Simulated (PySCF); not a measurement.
Continuum solvent and chemical shifts

Geometry:
```
atom   x (Å)   y (Å)   z (Å)
  C1   3.077   0.744  -0.129
  C2   1.715   0.109  -0.105
  O3   1.361  -0.651  -0.985
  C4   0.820   0.446   1.066
  C5  -0.688   0.297   0.794
  C6  -1.461   0.518   2.086
  C7  -1.140   1.298  -0.273
  O8  -0.970  -1.020   0.384
  H9   3.574   0.643   0.849
 H10   3.691   0.296  -0.920
 H11   2.966   1.824  -0.318
 H12   1.103  -0.258   1.871
 H13   1.063   1.453   1.443
 H14  -1.143  -0.209   2.847
 H15  -1.310   1.535   2.478
 H16  -2.534   0.368   1.901
 H17  -0.969   2.339   0.044
 H18  -2.215   1.164  -0.464
 H19  -0.608   1.130  -1.221
 H20  -0.360  -1.202  -0.350
```

GIAO PBE0/pcSseg-1 in PySCF on one PBE0-D3(BJ)/def2-SVP conformer, non-relativistic, equivalent nuclei averaged. Solvents enter as an IEF-PCM continuum (benzene with ε = 2.3, dimethylsulfoxide with ε = 46.8) around the gas-phase geometry. Shifts are referred to TMS computed in the same medium.

Gas phase, δ in ppm: C2 219.9, C5 68.4, C4 53.9, C1 33.7, C6/C7 30.2, H20 4.42, H12/H13 2.18, H9/H10/H11 2.16, H14/H15/H16/H17/H18/H19 1.08. Dipole moment 3.83 D.

**Question.** How does each δ change in the continuum?

**Answer.** 
```tsv
atoms	environment	Δδ, benzene	Δδ, dimethylsulfoxide
C2	ketone carbonyl carbon	+3.3	+7.5
C5	fully substituted sp3 carbon bonded to O	+0.7	+1.7
C4	sp3 CH2 α to a carbonyl	+0.3	+0.8
C1	methyl carbon α to a carbonyl	+0.9	+2.0
C6/C7	methyl carbon	+0.3	+0.6
H20	hydrogen on an alcohol oxygen	+0.06	+0.10
H12/H13	hydrogen on an sp3 CH2 α to a carbonyl	+0.13	+0.33
H9/H10/H11	hydrogen on a methyl carbon α to a carbonyl	+0.09	+0.20
H14/H15/H16/H17/H18/H19	hydrogen on a methyl carbon	+0.01	+0.02
```

Changes are relative to the gas phase. The dipole moment becomes 4.38 D in benzene, 5.18 D in dimethylsulfoxide.

**Question.** Which of the listed nuclei move most (in ppm), and what does the model miss? (N and O are left out, as their reference compounds move with the solvent too.)

**Answer.** C2 (ketone carbonyl carbon, +7.5 ppm) in dimethylsulfoxide. A continuum only polarises the solute; specific hydrogen bonds, the anisotropy of aromatic solvents and changes of geometry or conformer are outside it.

Run times: 3 timed runs behind this (PBE0/pcSseg-1 NMR shielding; inputs of 20 atoms) needed 28 to 58 s of wall time each, on one thread of Arm Neoverse N1 (where recorded). Some hosts were shared, so the times are rough.
